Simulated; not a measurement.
`B[NH][Al]([F])[SH]` + `[OH][Al]([OH])[F]` → `B[O][Al]([OH])[F]` + `[NH2][Al]([F])[SH]`  (ligand exchange at a B–N bond)

Computed with an electronic-structure code on PBE0-D4/def2-TZVP structures; ΔE is electronic, products minus reactants. CCSD(T)/CBS is the MP2 limit (def2-TZVPP, def2-QZVPP) plus CCSD(T) − MP2 in def2-TZVPP, frozen cores. DFT in def2-TZVPP. Each species was taken in one conformer, which may not be the lowest. Close contacts that the SMILES don't draw, and that count in the energies: H···Al 2.02 Å in `B[NH][Al]([F])[SH]`.

```
           level  ΔE (kcal/mol)
          B97M-V           -4.4
          B2PLYP           -5.5
        PBE-QIDH           -3.1
CCSD(T)/def2-SVP           -4.1
```

Question: What does CCSD(T)/CBS give? (Estimate.)

Answer: the program gave: -3.4 kcal/mol. The listed levels differ from it by -1.0, -2.1, 0.3, -0.7 kcal/mol.

Largest T1 diagnostic among the species: 0.013.

From PBE to PBE0 (25 % exact exchange), in def2-TZVPP and without D4, ΔE moves by −1.0 kcal/mol. Leaving LDA and LC-ωPBE aside and taking each functional with its dispersion term where it has one, the values, not all of them listed here, spread over 6.0 kcal/mol, from BHLYP-D4 to PBE-D4. LDA lies +2.5 kcal/mol from PBE without D4. In def2-TZVPP, CCSD(T) changes the Hartree–Fock value by +8.2 kcal/mol (the triples alone add +1.3 kcal/mol) and MP2 changes it by +8.4 kcal/mol.

CCSD(T)/CBS has its own doubt, a few kJ/mol and more with outer-core shells, so smaller differences from it don't rank the levels.

Wall times of runs on species here (6 to 9 atoms): PBE-D4/def2-TZVPP single point (4 runs), 2.2 to 3 s each; PBE0-D4/def2-TZVPP single point (4 runs), 2.9 to 3.9 s each; MP2/def2-QZVPP single point (4 runs), 11 to 22 s each; PBE0-D4/def2-TZVP vibrational analysis (4 runs), 79 s to 2.2 min each. They ran on 2 to 4 threads of Arm Neoverse V1 or Intel Xeon Platinum 8488C (where recorded). Some hosts were shared with other jobs. The program was a development build.
